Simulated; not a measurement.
Neutral flerovium, 114 electrons, occupied as [Rn] 5f14 6d10 7s2 7p2 (a chosen configuration; the ground configuration is not known).

All-electron calculation, Dirac Kohn-Sham, exchange-only PBE, spin-unpolarised, spherical densities, finite nucleus; open shells fill j = l - 1/2 first; Fermi nuclear charge, rms radius 6.1 fm (estimated from 0.836 A^(1/3) + 0.57 fm). Program: a radial shooting solver on a logarithmic mesh with Libxc functionals.

Energy parts (eV):
| part | energy |
|---|---|
| total | -1353460.63 |
| kinetic | 1973317.32 |
| electron-nucleus | -3786590.69 |
| Hartree | 479462.81 |
| exchange | -19650.06 |

Orbitals (lengths in bohr, moments of r in powers of bohr):
| orbital | occ. | eigenvalue (eV) | <r^4> |
|---|---|---|---|
| 1s1/2 | 2 | -200917.9 | 5.567e-08 |
| 2s1/2 | 2 | -41181.31 | 6.574e-06 |
| 2p1/2 | 2 | -40230.31 | 3.359e-06 |
| 2p3/2 | 4 | -28216.81 | 0.00001081 |
| 3s1/2 | 2 | -11076.83 | 0.0002384 |
| 3p1/2 | 2 | -10588.77 | 0.0001901 |
| 3p3/2 | 4 | -7675.604 | 0.0004403 |
| 3d3/2 | 4 | -6889.116 | 0.0002636 |
| 3d5/2 | 6 | -6403.242 | 0.0003246 |
| 4s1/2 | 2 | -3189.191 | 0.004469 |
| 4p1/2 | 2 | -2945.091 | 0.004262 |
| 4p3/2 | 4 | -2110.404 | 0.008741 |
| 4d3/2 | 4 | -1726.381 | 0.008218 |
| 4d5/2 | 6 | -1594.339 | 0.009730 |
| 4f5/2 | 6 | -1091.042 | 0.007842 |
| 4f7/2 | 8 | -1051.967 | 0.008481 |
| 5s1/2 | 2 | -839.4968 | 0.06394 |
| 5p1/2 | 2 | -728.5692 | 0.06900 |
| 5p3/2 | 4 | -486.5631 | 0.1399 |
| 5d3/2 | 4 | -323.9035 | 0.1819 |
| 5d5/2 | 6 | -290.0885 | 0.2170 |
| 6s1/2 | 2 | -156.8838 | 1.068 |
| 6p1/2 | 2 | -115.7660 | 1.391 |
| 5f5/2 | 6 | -97.1980 | 0.4355 |
| 5f7/2 | 8 | -89.8287 | 0.4802 |
| 6p3/2 | 4 | -63.2378 | 3.382 |
| 6d3/2 | 4 | -16.0306 | 11.30 |
| 7s1/2 | 2 | -12.2719 | 50.07 |
| 6d5/2 | 6 | -11.7813 | 16.36 |
| 7p1/2 | 2 | -4.1733 | 183.6 |
| 7p3/2 | 0 | -1.0662 | 1659 |

The highest occupied level is 7p1/2 at -4.173 eV. The density falls to 0.001 e/bohr^3 at r = 4.53 bohr. The electron density at the nucleus is 4.196e+07 e/bohr^3.

Time and hardware: the calculation behind this took 0.29 s of wall time on one thread (processor not recorded).
